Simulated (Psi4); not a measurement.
CHN, charge +1, doublet (typed; the unrestricted solution is spin-contaminated), geometry from GFN2-xTB (a state made from the parent by changing its charge; the spin is typed, not shown lowest).

Here is a job for Psi4.
```
memory 2 GB

molecule mol {
1 2
  C    -0.000000   -0.000000   -0.483132
  N     0.000000    0.000000    0.641668
  H    -0.000000   -0.000000   -1.592882
}

set basis sto-3g
set reference uhf
set freeze_core true

energy('mp2')
print_variables()
```

Q: Give the nuclear repulsion energy at the level Psi4 with MP2/STO-3G.

A: 24.2782 Eh

Q: Predict the total energy from MP2/STO-3G.

A: -91.368506 Ha

Q: What number of basis functions does MP2/STO-3G give?

A: 11

Q: What MP2 correlation energy does MP2/STO-3G give?

A: -0.0999 Eh

Q: What is the computed SCF-reference <S^2> (MP2/STO-3G)?

A: 1.062

These values belong to the state on which the SCF converged, which isn't shown to be the lowest.
